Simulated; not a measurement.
Question: Pa3+, configuration [Rn] 5f1 7s1 (not the ground configuration). Calculated with a radial shooting solver on a logarithmic mesh with Libxc functionals: scalar-relativistic Kohn-Sham, LDA (Slater exchange, Perdew-Wang correlation), spin-polarised, spherical densities, point nucleus; open shells are filled with parallel spins first (spin-orbit coupling, left out, can overturn this in heavy ions). Some entries of the table are withheld. Estimate them.

orbital,occ.,eigenvalue (hartree),<r^2> (bohr^2),r(max) (bohr)
1s up,1,-4152.658,0.0002697,0.008280
1s down,1,-4152.657,0.0002697,0.008280
2s up,1,-774.1125,0.004038,0.04911
2s down,1,-774.1121,0.004038,0.04911
2p up,3,-645.5421,0.003593,0.04185
2p down,3,-645.5417,0.003593,0.04185
3s up,1,-195.4955,0.02587,0.1389
3s down,1,-195.4920,0.02587,0.1389
3p up,3,-159.7272,0.02765,0.1415
3p down,3,-159.7236,0.02765,0.1415
3d up,5,-128.2247,0.02300,0.1155
3d down,5,-128.2218,0.02300,0.1155
4s up,1,-50.21788,0.1199,0.3096
4s down,1,-50.21502,0.1199,0.3096
4p up,3,-38.53216,0.1398,0.3306
4p down,3,-38.52945,0.1398,0.3306
4d up,5,-26.62069,0.1528,0.3338
4d down,5,-26.61776,0.1528,0.3338
4f up,7,-13.92198,0.1539,0.2904
4f down,7,-13.91804,0.1538,0.2904
5s up,1,-11.91814,0.5185,0.6455
5s down,1,-11.90568,0.5180,0.6453
5p up,3,-8.31881,0.6603,0.7175
5p down,3,-8.30266,0.6595,0.7172
5d up,5,-4.49807,0.9265,0.8146
5d down,5,-4.47761,0.9251,0.8140
6s up,1,-2.69820,2.438,1.369
6s down,1,-2.67428,2.438,1.369
6p up,3,-1.79293,3.557,1.619
6p down,3,-1.76978,3.543,1.619
5f up,1,(1),2.367,(2)
5f down,0,(3),2.356,(4)
7s up,1,-0.88088,11.43,3.025
7s down,0,-0.84650,11.56,3.019

Answer: 
(1) 5f up eigenvalue (hartree): -1.10138
(2) 5f up r(max) (bohr): 1.088
(3) 5f down eigenvalue (hartree): -1.07687
(4) 5f down r(max) (bohr): 1.086

Run time: the run behind this took 0.47 s (wall time) on one thread (processor not recorded).
